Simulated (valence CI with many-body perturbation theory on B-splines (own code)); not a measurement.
# E1 line list for Lr22+

Calculated by valence CI with perturbative core correlation (CI+MBPT): three valence electrons over a frozen Dirac-Fock core [Xe] 4f14 5d10, a basis of 8 s, 8 p, 9 d, 9 f, 6 g, 3 h, 2 i functions for each j, with the one-electron correlation potential Σ1, the two-electron term Σ2, the three-electron term Σ3, Breit, model QED; selected CI, second order for the rest (own B-spline code, finite nucleus).

No measured levels were compared; by estimate terms of the open shell hold to a few per cent of their energy, and close levels can change places; configurations with another count of f electrons can be misplaced by thousands of cm⁻¹. Core correlation moves these levels by up to 12000 cm⁻¹, and in measured spectra 5 to 20 % of such shifts remained as error; rates that hang on mixing are uncertain with them.

Lines 101 to 150 of 224 in falling wavelength, among levels below 306810 cm⁻¹, chosen from the strongest by gf and those to the six lowest levels. Wavelengths and rates use the calculated energies, so an error of 3000 cm⁻¹ moves a line at 81.85 nm by 2.5 % and its rate by three times that or more. Electric multipoles are in the length gauge, E1 and E2 with the static RPA response of the core. Weak lines are less certain than strong ones. Lines between different terms over intervals too small for the method are left out, as are lines whose strength nearly cancels. The highest levels of a list are the least certain.

Levels are named by their leading jj configuration (3d3/2^4 stands for four electrons in 3d with j = 3/2), which in mixed levels can hold well under half, so a name can repeat and another be missing. Letters in brackets count levels of one name in rising energy.

| λ vac (nm) | Upper | Lower | A (s⁻¹) | S (a.u.) with core polarisation | S without |
| --- | --- | --- | --- | --- | --- |
| 81.85 | (5f5/2^3) J=5/2 | (5f5/2^2 6s) J=5/2 | 8.13e+04 | 1.32e-04 | 2.01e-04 |
| 81.64 | (5f5/2 5f7/2 6s) J=7/2 [a] | (5f5/2 6s^2) J=5/2 | 1.13e+05 | 2.44e-04 | 3.65e-04 |
| 80.66 | (5f5/2 5f7/2^2) J=13/2 [b] | (5f7/2^2 6s) J=13/2 | 1.11e+06 | 4.01e-03 | 5.87e-03 |
| 80.57 | (5f5/2 5f7/2^2) J=7/2 [b] | (5f7/2^2 6s) J=9/2 | 2.11e+05 | 4.35e-04 | 6.38e-04 |
| 80.21 | (5f5/2 5f7/2^2) J=7/2 [a] | (5f5/2 5f7/2 6s) J=5/2 [b] | 1.22e+05 | 2.49e-04 | 3.70e-04 |
| 80.02 | (5f5/2^2 5f7/2) J=11/2 [b] | (5f5/2 5f7/2 6s) J=9/2 [b] | 4.55e+05 | 1.38e-03 | 2.05e-03 |
| 79.76 | (5f5/2^2 5f7/2) J=7/2 [b] | (5f5/2 5f7/2 6s) J=9/2 [a] | 9.40e+04 | 1.88e-04 | 2.75e-04 |
| 79.57 | (5f7/2^2 6s) J=9/2 | (5f7/2 6s^2) J=7/2 | 6.94e+05 | 1.73e-03 | 2.58e-03 |
| 79.44 | (5f5/2 5f7/2^2) J=5/2 [a] | (5f5/2 5f7/2 6s) J=3/2 [b] | 1.09e+05 | 1.63e-04 | 2.33e-04 |
| 78.57 | (5f5/2 5f7/2^2) J=3/2 [b] | (5f5/2 5f7/2 6s) J=1/2 | 5.53e+05 | 5.29e-04 | 7.83e-04 |
| 78.26 | (5f5/2^2 5f7/2) J=11/2 [a] | (5f5/2^2 6s) J=9/2 | 1.79e+04 | 5.09e-05 | 7.23e-05 |
| 78.12 | (5f5/2^3) J=5/2 | (5f5/2^2 6s) J=3/2 | 6.45e+05 | 9.10e-04 | 1.33e-03 |
| 77.79 | (5f5/2^2 5f7/2) J=9/2 [b] | (5f5/2 5f7/2 6s) J=9/2 [b] | 3.44e+05 | 8.00e-04 | 1.20e-03 |
| 76.33 | (5f5/2 5f7/2^2) J=1/2 | (5f5/2 5f7/2 6s) J=3/2 [b] | 8.46e+05 | 3.71e-04 | 5.41e-04 |
| 76.01 | (5f5/2 5f7/2 6s) J=5/2 [a] | (5f5/2 6s^2) J=5/2 | 5.10e+05 | 6.64e-04 | 9.76e-04 |
| 75.60 | (5f7/2^3) J=9/2 | (5f7/2^2 6s) J=7/2 | 2.98e+06 | 6.35e-03 | 9.44e-03 |
| 75.32 | (5f5/2^2 5f7/2) J=5/2 [b] | (5f5/2 5f7/2 6s) J=7/2 [a] | 8.22e+05 | 1.04e-03 | 1.53e-03 |
| 74.94 | (5f5/2^2 5f7/2) J=11/2 [b] | (5f5/2 5f7/2 6s) J=9/2 [a] | 9.11e+05 | 2.27e-03 | 3.35e-03 |
| 74.93 | (5f5/2 5f7/2 6s) J=7/2 [b] | (5f5/2 6s^2) J=5/2 | 2.07e+05 | 3.43e-04 | 5.07e-04 |
| 74.33 | (5f5/2 5f7/2^2) J=5/2 [a] | (5f5/2 5f7/2 6s) J=5/2 [b] | 1.08e+05 | 1.31e-04 | 1.89e-04 |
| 74.11 | (5f5/2 5f7/2^2) J=9/2 [a] | (5f5/2 5f7/2 6s) J=7/2 [b] | 7.81e+04 | 1.57e-04 | 2.36e-04 |
| 73.82 | (5f5/2 5f7/2^2) J=9/2 [b] | (5f5/2 5f7/2 6s) J=11/2 [b] | 7.75e+04 | 1.54e-04 | 2.21e-04 |
| 73.68 | (5f7/2^2 6s) J=7/2 | (5f7/2 6s^2) J=7/2 | 1.42e+05 | 2.25e-04 | 3.15e-04 |
| 73.59 | (5f5/2^2 5f7/2) J=9/2 [b] | (5f5/2 5f7/2 6s) J=7/2 [a] | 1.13e+05 | 2.23e-04 | 3.21e-04 |
| 73.52 | (5f5/2^2 5f7/2) J=3/2 [a] | (5f5/2^2 6s) J=5/2 | 1.38e+05 | 1.09e-04 | 1.59e-04 |
| 73.44 | (5f5/2^2 5f7/2) J=5/2 [a] | (5f5/2^2 6s) J=5/2 | 7.33e+05 | 8.60e-04 | 1.26e-03 |
| 73.05 | (5f5/2 5f7/2^2) J=7/2 [a] | (5f5/2 5f7/2 6s) J=7/2 [b] | 8.44e+04 | 1.30e-04 | 1.99e-04 |
| 73.05 | (5f7/2^3) J=15/2 | (5f7/2^2 6s) J=13/2 | 2.17e+05 | 6.68e-04 | 9.82e-04 |
| 72.99 | (5f5/2^2 5f7/2) J=11/2 [b] | (5f5/2 5f7/2 6s) J=11/2 [a] | 4.36e+05 | 1.00e-03 | 1.49e-03 |
| 72.99 | (5f5/2^2 5f7/2) J=9/2 [b] | (5f5/2 5f7/2 6s) J=9/2 [a] | 1.67e+05 | 3.21e-04 | 4.65e-04 |
| 72.87 | (5f5/2 5f7/2^2) J=11/2 [b] | (5f5/2 5f7/2 6s) J=11/2 [b] | 2.91e+05 | 6.67e-04 | 9.76e-04 |
| 72.46 | (5f5/2^2 5f7/2) J=7/2 [a] | (5f5/2^2 6s) J=5/2 | 4.02e+03 | 6.03e-06 | 9.15e-06 |
| 72.06 | (5f5/2 5f7/2^2) J=7/2 [a] | (5f5/2 5f7/2 6s) J=5/2 [a] | 4.44e+05 | 6.56e-04 | 9.76e-04 |
| 71.27 | (5f5/2^3) J=5/2 | (5f5/2^2 6s) J=7/2 | 2.06e+04 | 2.21e-05 | 3.04e-05 |
| 71.24 | (5f5/2^2 5f7/2) J=9/2 [a] | (5f5/2^2 6s) J=9/2 | 3.90e+04 | 6.96e-05 | 1.06e-04 |
| 71.13 | (5f5/2^2 5f7/2) J=9/2 [b] | (5f5/2 5f7/2 6s) J=11/2 [a] | 5.79e+05 | 1.03e-03 | 1.52e-03 |
| 70.80 | (5f5/2 5f7/2^2) J=13/2 [b] | (5f5/2 5f7/2 6s) J=11/2 [b] | 1.56e+06 | 3.82e-03 | 5.61e-03 |
| 70.50 | (5f5/2^2 5f7/2) J=3/2 [a] | (5f5/2^2 6s) J=3/2 | 3.18e+04 | 2.20e-05 | 3.01e-05 |
| 70.43 | (5f5/2^2 5f7/2) J=5/2 [a] | (5f5/2^2 6s) J=3/2 | 1.35e+05 | 1.40e-04 | 2.10e-04 |
| 70.28 | (5f5/2 5f7/2^2) J=3/2 [a] | (5f5/2 5f7/2 6s) J=5/2 [a] | 2.28e+05 | 1.57e-04 | 2.31e-04 |
| 70.26 | (5f7/2^3) J=9/2 | (5f7/2^2 6s) J=9/2 | 1.09e+06 | 1.87e-03 | 2.81e-03 |
| 70.06 | (5f5/2 5f7/2^2) J=5/2 [b] | (5f5/2 5f7/2 6s) J=3/2 [b] | 8.82e+05 | 8.98e-04 | 1.32e-03 |
| 70.00 | (5f5/2 5f7/2^2) J=11/2 [a] | (5f5/2 5f7/2 6s) J=9/2 [b] | 1.95e+05 | 3.95e-04 | 5.85e-04 |
| 68.73 | (5f5/2 5f7/2 6s) J=3/2 [a] | (5f5/2 6s^2) J=5/2 | 5.81e+05 | 3.72e-04 | 5.55e-04 |
| 68.65 | (5f5/2 5f7/2 6s) J=5/2 [b] | (5f5/2 6s^2) J=5/2 | 3.07e+04 | 2.94e-05 | 3.95e-05 |
| 68.59 | (5f5/2^2 5f7/2) J=7/2 [b] | (5f5/2^2 6s) J=5/2 | 1.86e+05 | 2.37e-04 | 3.40e-04 |
| 68.56 | (5f7/2^2 6s) J=5/2 | (5f7/2 6s^2) J=7/2 | 4.59e+05 | 4.38e-04 | 6.49e-04 |
| 68.54 | (5f5/2 5f7/2^2) J=3/2 [b] | (5f5/2 5f7/2 6s) J=5/2 [b] | 8.39e+05 | 5.33e-04 | 7.92e-04 |
| 68.14 | (5f5/2 5f7/2^2) J=5/2 [a] | (5f5/2 5f7/2 6s) J=7/2 [b] | 1.78e+05 | 1.66e-04 | 2.42e-04 |
| 68.02 | (5f5/2 5f7/2^2) J=9/2 [a] | (5f5/2 5f7/2 6s) J=9/2 [a] | 6.65e+04 | 1.03e-04 | 1.50e-04 |

The calculation behind this took 3 min (wall time) on one thread of Arm Neoverse V1. The host was shared with other jobs, which can slow a run.
